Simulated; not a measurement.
All-electron atom: the californium ion Cf46+ in [Kr] 4d10 4f6.

Calculated with a radial shooting solver on a logarithmic mesh with Libxc functionals: Dirac Kohn-Sham, PBE, spin-unpolarised, spherical densities, finite nucleus; open shells fill j = l - 1/2 first; Fermi nuclear charge, rms radius 5.84 fm (estimated from 0.836 A^(1/3) + 0.57 fm).

Energy parts (hartree):
| part | energy |
|---|---|
| total | -31751.0550 |
| kinetic | 40616.9961 |
| electron-nucleus | -79464.1254 |
| Hartree | 7552.2366 |
| exchange-correlation | -456.1623 |

Orbitals (lengths in bohr, moments of r in powers of bohr; r(max) is where P^2 peaks):
orbital  occ.  eigenvalue (hartree)  <1/r>    r(max)  small-component weight
1s1/2       2             -5039.059  137.8  0.007213                1.48e-01
2s1/2       2             -1023.790  35.38   0.04397                3.53e-02
2p1/2       2             -993.2625  35.42   0.03074                3.56e-02
2p3/2       4             -799.6388  24.54   0.04049                2.92e-02
3s1/2       2             -316.9249  12.83    0.1244                1.23e-02
3p1/2       2             -302.8173  12.75    0.1146                1.23e-02
3p3/2       4             -257.0103  9.874    0.1336                1.05e-02
3d3/2       4             -234.8747  9.763    0.1022                1.03e-02
3d5/2       6             -225.9131  9.224    0.1071                9.90e-03
4s1/2       2             -131.3485  5.752    0.2707                4.98e-03
4p1/2       2             -124.8521  5.662    0.2653                4.90e-03
4p3/2       4             -111.1553  4.682    0.2982                4.25e-03
4d3/2       4             -100.9898  4.541    0.2828                4.07e-03
4d5/2       6             -98.38460  4.355    0.2916                3.92e-03
4f5/2       6             -85.66995  4.160    0.2376                3.60e-03
4f7/2       0             -84.88551  4.091    0.2412                3.54e-03

The highest occupied level is 4f5/2 at -2331.2 eV. The electron density at the nucleus is 1.026e+07 e/bohr^3.

Cost: the run behind this took 0.1 s (wall time) on one thread (processor not recorded).
